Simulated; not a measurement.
Consider the substitution at a C–N bond: `NC[SiH3]` + `B[SiH2]O` → `B[SiH2]OC[SiH3]` + NH₃.

Isolated molecules relaxed with PBE0-D4/def2-TZVP; ΔE leaves out vibrations. CCSD(T)/CBS is the MP2 limit (def2-TZVPP, def2-QZVPP) plus CCSD(T) − MP2 in def2-TZVPP, frozen cores. This one scheme is used for every species. DFT in def2-TZVPP. Each species was taken in one conformer, which may not be the lowest.

| species | PBE-D4 energy (Eh) |
| --- | --- |
| `NC[SiH3]` | -386.31445 |
| `B[SiH2]O` | -392.33636 |
| `B[SiH2]OC[SiH3]` | -722.13485 |
| NH₃ | -56.51101 |

Question: Work out ΔE.

Answer: ΔE = (-722.13485) + (-56.51101) − (-386.31445) − (-392.33636) = 0.00495 Eh = +13.0 kJ/mol. CCSD(T)/CBS gives +13.4 kJ/mol.

Largest T1 diagnostic among the species: 0.012.

The D4 term adds −5.3 kJ/mol with B3LYP and −3.4 kJ/mol with PBE0; it sums over pairs of atoms, weighted by their polarisabilities, and B3LYP, whose exchange is more repulsive, gets the larger term.

B3LYP here is the variant with VWN-RPA as its local correlation; programs differ in this.

Wall-clock times of runs on species here (4 to 14 atoms): PBE-D4/def2-TZVPP single point (4 runs), 1.1 to 3.1 s each on 2 to 4 threads; PBE0-D4/def2-TZVP vibrational analysis (3 runs), 7.5 to 81 s each on 2 threads. They ran on AMD EPYC 7R13 or Arm Neoverse V2. The hosts were shared, so the times are rough. The program was a development build.
